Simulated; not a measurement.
Molecule: C4H6B, net charge 0, doublet state. It need not be the lowest isomer of its formula. 
Coordinates optimised at B3LYP-D3(BJ)/def2-TZVP:
```xyz
11

C      0.3995     2.3321     0.6504
C      0.3739     1.1071     0.3095
B     -0.0345    -0.2797    -0.0758
C      1.0932    -1.3575    -0.3080
C     -1.5515    -0.6494    -0.2512
H      1.1371    -1.9689     0.6025
H      2.0907    -0.9571    -0.4816
H      0.8225    -2.0339    -1.1224
H     -2.2390    -0.0087     0.2990
H     -1.7848    -0.5309    -1.3175
H     -1.7447    -1.6958    -0.0058
```
Charge 0, spin multiplicity 2.

Property: atomisation energy (electronic, to ground-state atoms), in kcal/mol. Cores are frozen in the correlated levels unless marked. Open shells are spin-unrestricted. Spin-orbit coupling is left out. No relativistic terms. The coupled-cluster limit lacks core correlation, which all-electron functionals hold. Basis-set limits of correlation are two-point, X^-3; Hartree-Fock from the larger set.

| level | program | atomisation energy (kcal/mol) | minus last row |
|---|---|---|---|
| HF/6-31G* | unnamed code | 806.1 | -250.7 |
| HF/cc-pVTZ | unnamed code | 806.5 | -250.3 |
| PBE-D3(BJ)/def2-TZVPD | unnamed code + dftd3 | 1096.2 | 39.4 |
| BLYP-D4/def2-TZVPD | unnamed code + dftd4 | 1068.3 | 11.5 |
| revPBE-D3(BJ)/def2-TZVPD | unnamed code + dftd3 | 1068.1 | 11.3 |
| PBE0/def2-SVP | unnamed code | 1082.3 | 25.5 |
| PBE0/def2-TZVP | unnamed code | 1071.8 | 15.0 |
| BHLYP-D4/def2-TZVPD | unnamed code + dftd4 | 1038.9 | -17.9 |
| r2SCAN0/def2-TZVPD | unnamed code | 1056.3 | -0.5 |
| CAM-B3LYP-D4/def2-TZVPD | unnamed code + dftd4 | 1068.5 | 11.7 |
| LC-wPBE-D4/def2-TZVPD | unnamed code + dftd4 | 1067.2 | 10.4 |
| B2GP-PLYP-D3(BJ)/def2-TZVPD | unnamed code + dftd3 | 1051.7 | -5.1 |
| B2GP-PLYP/def2-TZVPD | unnamed code | 1048.8 | -8.0 |
| RPA@PBE/cc-pVTZ | unnamed code | 985.1 | -71.7 |
| RPA@PBE/cc-pVQZ | unnamed code | 997.1 | -59.7 |
| MP2/CBS(cc-pVTZ,cc-pVQZ) | unnamed code | 1070.1 | 13.3 |
| SCS-MP2/6-31G* | unnamed code | 959.4 | -97.4 |
| CCSD/cc-pVDZ | unnamed code | 968.7 | -88.1 |
| CCSD/CBS(cc-pVTZ,cc-pVQZ) | unnamed code | 1039.3 | -17.5 |
| CCSD(T)/cc-pVTZ | unnamed code | 1033.4 | -23.4 |
| CCSD(T)/CBS(cc-pVTZ,cc-pVQZ) | unnamed code | 1056.8 | 0.0 |

The T1 diagnostic of CCSD in the largest basis is 0.064, which is high, so the coupled-cluster rows are less sure than usual.
